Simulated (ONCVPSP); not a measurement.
Which change was made? (Fr, ONCV)

```
Element                 : francium (Fr)
Generator               : ONCVPSP 4.0.1
Type                    : optimised norm-conserving Vanderbilt (ONCV)
Functional              : LDA (Perdew-Wang 92)
Relativity              : scalar-relativistic
Frozen core             : [Xe] 4f14 5d10
Valence charge          : 9
Reference configuration : 6s2 6p6 6d0.5 7s0.5
Partial waves           : 6s+7s: rc 2.30 bohr, ncon 4, nbas 8, qcut 4.1 1/bohr, 2 projectors; 6p: rc 2.35 bohr, ncon 5, nbas 9, qcut 3.9 1/bohr, 1 projector; 6d: rc 4.00 bohr, ncon 4, nbas 9, qcut 2 1/bohr, 2 projectors, debl 3.6 Ha
Local potential         : polynomial inside 2.10 bohr (lpopt 1, dvloc0 0 Ha)
Core correction         : none
```

Cutoffs, loose and tight: the cutoffs (Ha) at which the residual kinetic energy of the hardest occupied pseudo-wave falls to 1 and 0.1 mHa per electron. They do not see the model core or the augmentation charge, which bear on the density cutoff. Test errors are all-electron minus pseudo excitation energies from the reference, over the configurations 6s2 6p6 6d0 7s1; 6s2 6p6 6d0 7s0; 6s2 6p6 6d0 7s0.5; 6s2 6p5 6d0 7s1; variants that change the core or the reference have their own tests. The largest error is taken over the tests solved by every variant that gives reliable tests at all, those not shown here included: 6s2 6p6 6d0 7s0; 6s2 6p6 6d0 7s0.5; 6s2 6p6 6d0 7s1.

The base gives: outcome: generated; cutoff, loose: 9.9 Ha; cutoff, tight: 41 Ha; bound ghosts: none; GHOST(+) flags above zero: s, d; largest test error (meV): +1.3.

Q: After one change the result is: outcome: generated, projector energies reset by the program; cutoff, loose: 9.9 Ha; cutoff, tight: 41 Ha; bound ghosts: none; GHOST(+) flags above zero: s, d; largest test error (meV): +6.3. Which change was it?
A. p: ncon 4, nbas 8
B. all radii scaled by about 1.20 (s 2.76, p 2.82, d 4.82 bohr); local potential polynomial inside 2.52 bohr (lpopt 1, dvloc0 0 Ha)
C. s: qcut 3.4; p: qcut 3.3; d: qcut 1.7
D. reference 6s2 6p6 7s1; wave 6d: rc 4.00 bohr, ncon 4, nbas 9, qcut 2 1/bohr, 2 projectors, debl 3.6 Ha becomes d scattering state at 0.33 Ha: rc 4.00 bohr, ncon 4, nbas 9, qcut 2 1/bohr, 2 projectors, debl 3.6 Ha

A: D. The others give: p: ncon 4, nbas 8 → outcome: generated; cutoff, loose: 7.4 Ha; cutoff, tight: 30 Ha; bound ghosts: none; GHOST(+) flags above zero: s, d; largest test error (meV): +1.3 | s: qcut 3.4; p: qcut 3.3; d: qcut 1.7 → outcome: generated; cutoff, loose: 24 Ha; cutoff, tight: 45 Ha; bound ghosts: none; GHOST(+) flags above zero: s, d; largest test error (meV): +1.6 | all radii scaled by about 1.20 (s 2.76, p 2.82, d 4.82 bohr); local potential polynomial inside 2.52 bohr (lpopt 1, dvloc0 0 Ha) → outcome: generated; cutoff, loose: 6.0 Ha; cutoff, tight: 11 Ha; bound ghosts: none; GHOST(+) flags above zero: d; largest test error (meV): +3.6.

Run times: 5 timed runs behind this took 7.6 to 8.2 s of wall time each (median 7.7 s), on one thread (processor not recorded).
